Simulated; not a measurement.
Correlation energies from several functionals, in hartree. Species: Tl+ [Hg]; He+ 1s1; Rb [Kr] 5s1; Al3+ [Ne]. All-electron calculation, non-relativistic Kohn-Sham, exchange-only LDA, spin-polarised, spherical densities, point nucleus. Program: a radial shooting solver on a logarithmic mesh with Libxc functionals. Every spin shell is full or empty, so the densities are truly spherical. Functionals are evaluated on that one density, not self-consistently.

[
 {"functional": "PW92", "Tl+": "-8.3917", "He+": "-0.029152", "Rb": "-3.3423", "Al3+": "-0.84792"},
 {"functional": "VWN5", "Tl+": "-8.4258", "He+": "-0.029094", "Rb": "-3.3574", "Al3+": "-0.85230"},
 {"functional": "PZ", "Tl+": "-8.3989", "He+": "-0.029275", "Rb": "-3.3404", "Al3+": "-0.84505"},
 {"functional": "Wigner", "Tl+": "-4.3370", "He+": "0", "Rb": "-1.9266", "Al3+": "-0.53200"},
 {"functional": "Chachiyo", "Tl+": "-8.3004", "He+": "-0.028933", "Rb": "-3.2947", "Al3+": "-0.83283"},
 {"functional": "PBE", "Tl+": "-4.9405", "He+": "-0.0060741", "Rb": "-1.7958", "Al3+": "-0.38185"},
 {"functional": "PBEsol", "Tl+": "-5.5294", "He+": "-0.0083423", "Rb": "-2.0525", "Al3+": "-0.45024"},
 {"functional": "LYP", "Tl+": "-4.3716", "He+": "0", "Rb": "-1.7818", "Al3+": "-0.42096"},
 {"functional": "P86", "Tl+": "-5.5508", "He+": "0.0022546", "Rb": "-2.0465", "Al3+": "-0.43048"},
 {"functional": "AM05", "Tl+": "-7.9093", "He+": "-0.025463", "Rb": "-3.0896", "Al3+": "-0.76498"},
 {"functional": "revTPSS", "Tl+": "-4.9805", "He+": "0", "Rb": "-1.8249", "Al3+": "-0.39442"},
 {"functional": "SCAN", "Tl+": "-4.9790", "He+": "0", "Rb": "-1.7974", "Al3+": "-0.37197"},
 {"functional": "r2SCAN", "Tl+": "-4.9948", "He+": "0", "Rb": "-1.8123", "Al3+": "-0.37529"},
 {"functional": "B95", "Tl+": "-6.1343", "He+": "0", "Rb": "-2.1606", "Al3+": "-0.45243"},
 {"functional": "Tao-Mo", "Tl+": "-4.8314", "He+": "0", "Rb": "-1.7162", "Al3+": "-0.34566"}
]

Cost: 4 timed runs behind this needed 0.12 to 0.65 s of wall time each, on one thread (processor not recorded).
